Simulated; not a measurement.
Results of a calculation; reference values are marked as such.
Rn2+, 84 electrons, occupied as [Hg] 6p4.

Code: a radial shooting solver on a logarithmic mesh with Libxc functionals. Model: scalar-relativistic Kohn-Sham, LDA (Slater exchange, VWN5 correlation), spin-polarised, spherical densities, point nucleus; open shells are filled with parallel spins first (spin-orbit coupling, left out, can overturn this in heavy ions); hard spherical wall at 6 bohr.

Energy parts (eV):
| part | energy |
|---|---|
| total | -640643.72 |
| kinetic | 735071.68 |
| electron-nucleus | -1606545.01 |
| Hartree | 241899.42 |
| exchange-correlation | -11069.82 |

Orbitals (lengths in bohr, moments of r in powers of bohr; <r^-3> diverges for s and p1/2; r(90%) holds 90 % of the orbital's charge):
orbital  occ.  eigenvalue (eV)  r(90%)  <r^-3>
1s up       1        -98597.43  0.0277       -
1s down     1        -98597.38  0.0277       -
2s up       1        -17971.75  0.0985       -
2s down     1        -17971.73  0.0985       -
2p up       3        -15241.75  0.0948   35840
2p down     3        -15241.71  0.0948   35840
3s up       1        -4422.291   0.240       -
3s down     1        -4422.257   0.240       -
3p up       3        -3650.793   0.248    8466
3p down     3        -3650.756   0.248    8466
3d up       5        -2912.154   0.233   994.7
3d down     5        -2912.119   0.233   994.7
4s up       1        -1068.642   0.511       -
4s down     1        -1068.589   0.511       -
4p up       3        -816.0984   0.552    2143
4p down     3        -816.0408   0.552    2143
4d up       5        -539.1041   0.592   225.6
4d down     5        -539.0411   0.592   225.6
4f up       7        -236.9755   0.639   48.01
4f down     7        -236.9078   0.639   48.02
5s up       1        -221.7458    1.09       -
5s down     1        -221.6025    1.09       -
5p up       3        -147.7352    1.25   450.1
5p down     3        -147.5715    1.25   450.4
5d up       5         -66.2256    1.59   34.74
5d down     5         -65.9097    1.58   34.97
5f up       0          -5.8812    4.01   1.055
5f down     0          -4.9075    4.08   1.060
6s up       1         -41.2862    2.58       -
6s down     1         -40.1581    2.57       -
6p up       3         -25.6599    3.21   60.55
6p down     1         -24.4160    3.24   60.57
6d up       0         -10.4571    4.27   3.528
6d down     0          -9.5139    4.33   3.284
7s up       0         -10.2591    4.68       -
7s down     0          -9.6555    4.70       -

The highest occupied level is 6p down at -24.416 eV. The density falls to 0.001 e/bohr^3 at r = 3.99 bohr. The pressure on the wall is 0.456 GPa.

Run time: the run behind this took 0.65 s of wall time on one thread (processor not recorded).
